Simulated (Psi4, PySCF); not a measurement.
Interaction energy of H4Si ··· F2 (SMILES [SiH4] and FF), singlet. Monomers: optimised at B3LYP-D3(BJ) (def2-TZVP), held rigid. Orientation: lowest of the rigid-body minima from ten starts at GFN2-xTB. The monomers approach along the line of their centres of mass (distance R); nothing else relaxes.

- RHF/STO-3G = restricted Hartree-Fock/STO-3G, no counterpoise correction run with PySCF 2.14.0
- RKS-B3LYP/6-31G* = restricted B3LYP/6-31G*, spherical d, no counterpoise correction (PySCF 2.14.0)
- RKS-BP86/6-31G* = PySCF 2.14.0 with restricted BP86/6-31G*, spherical d, no counterpoise correction
- SAPT0/jun-cc-pVDZ, frozen core (Psi4)

Interaction energies in kJ/mol; the last columns give the difference from SAPT0:

```csv
R / Å,RHF/STO-3G,RKS-B3LYP/6-31G*,RKS-BP86/6-31G*,SAPT0/jun-cc-pVDZ,RHF/STO-3G − SAPT0/jun-cc-pVDZ,RKS-B3LYP/6-31G* − SAPT0/jun-cc-pVDZ,RKS-BP86/6-31G* − SAPT0/jun-cc-pVDZ
3.00,7.20,0.85,5.09,9.07,-1.87,-8.21,-3.97
3.20,3.03,-3.56,0.21,3.61,-0.58,-7.17,-3.39
3.39,1.29,-5.21,-2.08,1.17,0.11,-6.39,-3.26
3.57,0.56,-5.54,-3.08,0.13,0.43,-5.67,-3.21
3.75,0.24,-5.18,-3.37,-0.31,0.55,-4.88,-3.06
3.96,0.10,-4.34,-3.17,-0.46,0.56,-3.88,-2.71
4.28,0.03,-2.81,-2.32,-0.43,0.46,-2.38,-1.89
4.57,0.01,-1.64,-1.46,-0.33,0.35,-1.30,-1.13
5.05,0.00,-0.51,-0.49,-0.20,0.21,-0.30,-0.29
5.74,0.00,-0.06,-0.06,-0.10,0.10,0.04,0.04
6.79,0.00,0.00,0.00,-0.04,0.04,0.04,0.04
8.05,0.00,0.00,0.00,-0.01,0.01,0.02,0.02
```

RHF/STO-3G is furthest from SAPT0/jun-cc-pVDZ at 3.00 (-1.87 kJ/mol, below); its mean absolute difference over the points is 0.44 kJ/mol.

RKS-B3LYP/6-31G* is furthest from SAPT0/jun-cc-pVDZ at 3.00 (-8.21 kJ/mol, below); its mean absolute difference over the points is 3.36 kJ/mol.

RKS-BP86/6-31G* is furthest from SAPT0/jun-cc-pVDZ at 3.00 (-3.97 kJ/mol, below); its mean absolute difference over the points is 1.92 kJ/mol.
